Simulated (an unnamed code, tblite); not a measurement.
Removing an electron: MgMeEt (C3H8Mg). The state is a singlet with charge 0. Geometry: PBE-D4/def2-SVP. The unnamed code, gas phase; energy differences of separate SCF runs; the oxidised species was run as a doublet alone.

Cartesian coordinates in Å:
```
Mg 0.0620 0.0683 0.8912
C 1.0301 -0.5463 2.6636
H 2.1156 -0.3042 2.6525
H 0.9476 -1.6433 2.8269
H 0.6007 -0.0545 3.5637
C -0.8967 0.6731 -0.9106
C -0.3729 0.0231 -2.2052
H -0.8192 1.7826 -0.9884
H -1.9890 0.4763 -0.8056
H -0.9080 0.3744 -3.1175
H 0.7051 0.2346 -2.3775
H -0.4753 -1.0841 -2.1930
```

The xTB rows come from tblite.

```csv
level,−HOMO (eV),vertical IE (eV),−LUMO (eV),HOMO–LUMO gap (eV)
GFN1-xTB,10.17,13.16,6.87,3.30
GFN2-xTB,8.43,11.48,6.41,2.02
PBE-D4/def2-TZVP,4.99,7.83,1.20,3.79
r2SCAN-D4/def2-TZVP,5.18,7.84,0.78,4.40
PBE0-D4/def2-TZVP,6.12,8.02,0.56,5.56
```

 Raw xTB energy differences between charge states are shifted by several eV; the methods need an empirical correction for them.

The unnamed code was a development build.
